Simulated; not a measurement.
Species: the protactinium ion Pa81+. Configuration: [Ne].

Calculated with a radial shooting solver on a logarithmic mesh with Libxc functionals: Dirac Kohn-Sham, PBE, spin-unpolarised, spherical densities, point nucleus.

Energy parts (Ry):
| part | energy |
|---|---|
| total | -35456.4809 |
| kinetic | 45808.9671 |
| electron-nucleus | -83037.5135 |
| Hartree | 2139.5356 |
| exchange-correlation | -367.4701 |

Orbitals (lengths in bohr, moments of r in powers of bohr; r(90%) holds 90 % of the orbital's charge):
1s1/2: occ. 2; eigenvalue (Ry) -8909.771; r(90%) 0.0256; small-component weight 1.25e-01
2s1/2: occ. 2; eigenvalue (Ry) -2123.042; r(90%) 0.0893; small-component weight 3.00e-02
2p1/2: occ. 2; eigenvalue (Ry) -2076.815; r(90%) 0.0773; small-component weight 3.00e-02
2p3/2: occ. 4; eigenvalue (Ry) -1801.049; r(90%) 0.0900; small-component weight 2.57e-02

The highest occupied level is 2p3/2 at -24505 eV. For comparison, the ionisation energy in NIST's Atomic Spectra Database is 24660 eV (theoretical). In exact Kohn-Sham theory the highest level is minus the ionisation energy, but local and semilocal functionals leave it too shallow, through self-interaction and a potential that decays too fast; potentials with the right tail come closer.

Timing: the run behind this took 0.04 s of wall time on one thread (processor not recorded).
